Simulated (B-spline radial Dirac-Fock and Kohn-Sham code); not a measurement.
**EELS cross sections of the Th N6 edge**

System: the Th atom, 1s2 2s2 2p6 3s2 3p6 3d10 4s2 4p6 4d10 4f14 5s2 5p6 5d10 6s2 6p6 6d2 7s2. Calculated with a radial atomic solver, using the first Born approximation with generalised oscillator strengths from a Dirac-Hartree-Slater potential (longitudinal and transverse terms; continuum final states only, so no white lines or fine structure). The edge is taken at 342.4 eV (tabulated value).

Input of the calculation (task.json; shells as n, l, electrons):

```json
{"items": [{
  "Z": 90,
  "q": 0,
  "cfg": [[1, 0, 2], [2, 0, 2], [2, 1, 6], [3, 0, 2], [3, 1, 6], [3, 2, 10], [4, 0, 2], [4, 1, 6], [4, 2, 10], [4, 3, 14], [5, 0, 2], [5, 1, 6], [5, 2, 10], [6, 0, 2], [6, 1, 6], [6, 2, 2], [7, 0, 2]],
  "A": 232,
  "rrms": 5.7848,
  "do": "eels",
  "beams": [[60, 5], [60, 50], [80, 5], [80, 50], [100, 10], [100, 100], [120, 5], [120, 50], [120, 100], [200, 5], [200, 10], [300, 5], [300, 10], [300, 100]],
  "edges": {"N6": 342.4}
}]}
```

Run with: `python xray2_run.py task.json out`

Generalised oscillator strength df/dE of the whole subshell in 10⁻³ per eV, against momentum transfer:

```
q (1/a₀)  1 eV above  15 eV above  125 eV above  150 eV above
  0.0400       0.549        0.680          14.2          15.2
  0.0527       0.549        0.680          14.2          15.2
  0.0695       0.549        0.681          14.2          15.2
  0.0916       0.549        0.682          14.2          15.2
   0.121       0.549        0.685          14.1          15.2
   0.159       0.550        0.689          14.1          15.2
   0.210       0.550        0.696          14.1          15.2
   0.277       0.552        0.709          14.1          15.1
   0.365       0.553        0.730          14.0          15.0
   0.481       0.556        0.767          13.9          14.9
   0.634       0.561        0.829          13.7          14.7
   0.836       0.569        0.931          13.3          14.4
    1.10       0.579         1.09          12.7          13.8
    1.45       0.588         1.34          11.7          12.8
    1.91       0.586         1.65          10.3          11.3
    2.52       0.548         1.94          8.24          9.22
    3.33       0.455         2.01          5.83          6.59
    4.39       0.331         1.65          3.52          3.97
    5.78       0.248        0.988          1.77          1.97
    7.62       0.182        0.450         0.753         0.825
    10.0      0.0817        0.165         0.286         0.314
    13.2      0.0303       0.0586        0.0997         0.110
    17.5      0.0159       0.0271        0.0389        0.0421
    23.0     0.00372      0.00796        0.0109        0.0116
    30.3    0.000462      0.00139       0.00191       0.00203
    40.0    7.19e-05     0.000172      0.000236      0.000250
```

As q goes to zero the values tend to the optical oscillator strength. At 150 eV above the edge the largest value on this grid is at q = 0.0400 per a₀; a free electron at rest would take up the loss of 492 eV at q = 6.02 per a₀, where the Bethe ridge forms once the loss is well above the edge energy.
